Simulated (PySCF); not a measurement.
Identify the compound

Molecular formula: C6H16N2Si. Simulated spectra:

1H NMR (500 MHz, computed): δ 4.83 (s, 3H), 4.43 (br s, 1H), 1.70 (s, 3H), 1.11 (s, 9H).

13C{1H} NMR (computed): δ 150.8 (C), 40.9 (C), 29.6 (CH3, 3C), 9.1 (CH3).

[PySCF 2.14.0 with density-fitted response routines: coordinates at the GFN2-xTB level; shielding tensors at PBE0/pcSseg-1 (GIAO); non-relativistic; one averaged value for each set of equivalent atoms; isolated molecule; a single conformation]

Scale: 1H (σ = 31.72 ppm), 13C (σ = 186.93 ppm) against TMS (reference shieldings calculated alike).

Problem. Which of these isomers gave the spectra?
A. C[C@@H]1CCCN(C)N1[SiH3]
B. C=N[Si@H](C(C)C)N(C)C
C. C/C(=N\N[SiH3])C(C)(C)C
D. CN([SiH3])N1CCCCC1

Solution. C. 

- Rings plus π bonds: 1 (no ring in the answer).
- 4 carbon signals for 6 carbons: some carbons are equivalent by symmetry or fast rotation.
- Carbon types of the structure: 2 × C, 4 × CH3, leaving 4 H on heteroatoms.
- δC 150.8: C=N carbon.
- δC 40.9: quaternary sp3 carbon; aliphatic region, no heteroatom directly attached.
- δC 29.6, 9.1: methyl carbon; aliphatic region, no heteroatom directly attached.
- δH 4.83: hydrogen on a silicon bonded to N.
- δH 4.43: hydrogen on a nitrogen bonded to O or N; labile proton, position sensitive to the medium.

The others: C=N[Si@H](C(C)C)N(C)C would give 5 carbon signals, not 4; CN([SiH3])N1CCCCC1 would give 5 signals for carbon-bound and other non-exchanging H, not 3; C[C@@H]1CCCN(C)N1[SiH3] would give 6 carbon signals, not 4.

Exchangeable OH/NH protons stand at their gas-phase positions; hydrogen bonding in a real sample shifts them, mostly to higher δ. Shifts are as computed. Against solution values, carbons near 30 ppm lie about +3 ppm off and those near 130 ppm about +5 ppm. Of 1211 compounds with measured shifts, 218 miss one by over three times the rms of a fit or turn the order of signals round; such compounds aren't used in these exercises. Multiplicities follow the n + 1 count of equivalent neighbours, as no J values were calculated; m marks all less simple cases, F and P coupling included.

Time and hardware: 4 timed runs behind this (PBE0/pcSseg-1 NMR shielding; inputs of 25 atoms) took 42 s to 1.8 min of wall time each, on one thread of Arm Neoverse V1 or Intel Xeon 6975P-C (where recorded). Some hosts were shared with other jobs, which can slow a run.
